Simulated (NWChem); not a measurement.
InNH4OCl2; SMILES of its parts N.[OH][In]([Cl])[Cl]

```xyz
9

In    -0.1283     0.0003     0.1683
Cl     1.0925     2.0095    -0.0229
Cl     1.0948    -2.0078    -0.0167
O     -1.8934     0.0017     1.1212
H     -1.8313     0.0435     2.0811
N     -1.3268    -0.0098    -1.7796
H     -2.2998    -0.0053    -1.4653
H     -1.1679    -0.8432    -2.3461
H     -1.1644     0.8149    -2.3577
```
Atoms are numbered in this order, from 1.

Results from NWChem. Medium grid unless said otherwise, to which SCAN and Minnesota functionals are sensitive. Structure relaxed at the PBE0/def2-SVP level. No frequency run checked for a minimum. def2 effective core potentials on In; no spin-orbit coupling.

**Question.** Order these by “highest occupied level (eV)”, lowest first: PBE/def2-SVP; M06-2X/def2-SVP; PW6B95/def2-SVP; B3LYP/def2-SVP; LC-BLYP (range parameter 0.33 per bohr)/def2-SVP.

**Answer.** LC-BLYP (range parameter 0.33 per bohr)/def2-SVP (-10.19), M06-2X/def2-SVP (-9.56), PW6B95/def2-SVP (-8.10), B3LYP/def2-SVP (-7.63), PBE/def2-SVP (-6.23)
